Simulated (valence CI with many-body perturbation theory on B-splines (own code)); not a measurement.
## Questions on Lr XCVII

Calculated by relativistic CI+MBPT: five valence electrons over a frozen Dirac-Fock core [He], a basis of 11 s, 11 p, 10 d, 8 f, 5 g, 2 h functions for each j, with the one-electron correlation potential Σ1 (screened to all orders), the two-electron term Σ2, the three-electron term Σ3, Breit, model QED; selected single and double excitations, second order for the rest, scaled by the run's own slope (own B-spline code, finite nucleus).

The last digits are not significant, and no measured levels were compared; by estimate large intervals hold to a few tenths of a per cent, small ones and those within an open d or f shell to about a per cent. Among the levels kept, up to 7000 cm⁻¹ of a level comes from second order outside the variational space, and about a tenth of that is noise between levels of different J, which matters for small intervals.

Levels are named by their leading jj configuration (3d3/2^4 stands for four electrons in 3d with j = 3/2), which in mixed levels can hold well under half, so a name can repeat and another be missing.

Rates and lifetimes use the calculated energies. Strong lines usually hold to 10 to 20 %, long lifetimes can be off by a factor of two.

(1) What is the ground level?

(2) Among levels below 31026 eV, which E1 lines absorb most strongly from the ground level?

(3) How well does LS coupling describe the low levels?

(4) Name the longest-lived excited levels whose lifetime is computed, and their main decay.

(5) Where does the other parity begin?

(6) What is the ionisation energy?

Answers

(1) (2s^2 2p1/2^2 2p3/2) J=3/2, composition 50 % 2s2 2p3 2P° + 28 % 2s2 2p3 2D° + 23 % 2s2 2p3 4S°, g = 1.266.

(2) to (2s^2 2p1/2^2 3d5/2) J=5/2 at 0.06384 nm, f = 0.534; to (2s^2 2p1/2 2p3/2 3d3/2) J=5/2 at 0.04755 nm, f = 0.436; to (2s 2p1/2^2 2p3/2^2) J=3/2 at 0.1589 nm, f = 0.256.

(3) Among the lowest 20 levels the leading LS term, summed over configurations, holds 64 % on average. For single configurations the figures are 64 % in LS and 100 % in jj coupling. Terms mix most in the J = 3/2 level at 18829 eV, where the leading one holds 36 %.

(4) (2s^2 2p1/2 2p3/2^2) J=5/2 at 7046 eV lives 1.83 ps, mostly by M1 to (2s^2 2p1/2^2 2p3/2) J=3/2.

(5) At (2s 2p1/2^2 2p3/2^2) J=5/2, 7625 eV.

(6) 33901 eV; NIST lists 33900 ± 400 eV (theoretical).

Time and hardware: the calculation behind this took 1.9 min of wall time on one thread of Arm Neoverse V1. The host was shared, so the time is rough.
